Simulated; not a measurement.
The same path of C2H6ClGeN (11 atoms, charge 0, multiplicity 1) was run twice with different band settings. Lost on the way: C2–Ge3, Ge3–H9. Made: C2–H9.

Level of theory: RKS B3LYP-D4/def2-SVP.

Relaxed end points:

```xyz
11
Properties=species:S:1:pos:R:3
C -2.033 0.331 0.262
C -1.022 -0.536 0.139
Ge 0.835 -0.081 0.461
N 1.802 -0.487 -1.035
Cl 0.875 2.073 0.951
H -1.861 1.369 0.564
H -3.070 0.037 0.066
H -1.224 -1.570 -0.167
H 1.503 -0.797 1.646
H 2.805 -0.323 -0.968
H 1.455 -0.071 -1.898
```

```xyz
11
Properties=species:S:1:pos:R:3
C -1.553 0.002 0.062
C -1.411 -0.650 1.220
Ge 1.799 -0.516 0.253
N 1.860 0.169 -1.437
Cl 1.567 1.483 1.274
H -1.148 1.010 -0.069
H -2.070 -0.445 -0.793
H -1.806 -1.661 1.366
H -0.893 -0.189 2.066
H 1.959 -0.417 -2.262
H 1.761 1.157 -1.660
```

Common settings: movable images 9; climbing image yes; optimiser quadratic models (default); start path through a guess of the saddle point; force threshold 0.05 eV/Å; end points relaxed.

| run | spring | iteration limit |
| --- | --- | --- |
| 1 | 5.0 eV/Å² | 41 |
| 2 | 2.0 to 10.0 eV/Å², energy-weighted | 36 |

What does each run give, and how far can it be trusted?

Run 1: converged after 32 iterations, highest image 2.835 eV above the first end. Neighbouring images differ by up to 2.3 eV, so the band resolves the path poorly. A vibrational analysis at the climbing image gives one clearly imaginary mode, 1241i cm⁻¹: a first-order saddle point.
Run 2: converged after 25 iterations, highest image 2.835 eV above the first end. Neighbouring images differ by up to 1.2 eV, so the band resolves the path poorly. Another band between the same ends (9 images) ends at a top of the same energy, where a vibrational analysis finds 1 clearly imaginary mode.
The orbitals stay closed-shell, which can raise the energy where a bond breaks towards radicals; this wasn't checked here.

Wall times: B3LYP-D4/def2-SVP relaxation (2 runs, 11 atoms), 2 to 2.1 min each; B3LYP-D4/def2-SVP vibrational analysis, 3.1 min; B3LYP-D4/def2-SVP path search (2 runs, 11 atoms), 16 to 20 min each. They ran on 2 threads of Arm Neoverse V1. Launch command: `dft run input.yaml --threads 2 --pin off --max-ram 3072MiB --backend cpu --events-out ev --progress --plain --runs-dir out`. Each time covers all that its run computed. The hosts were shared, so the times are rough. The program was a development build.
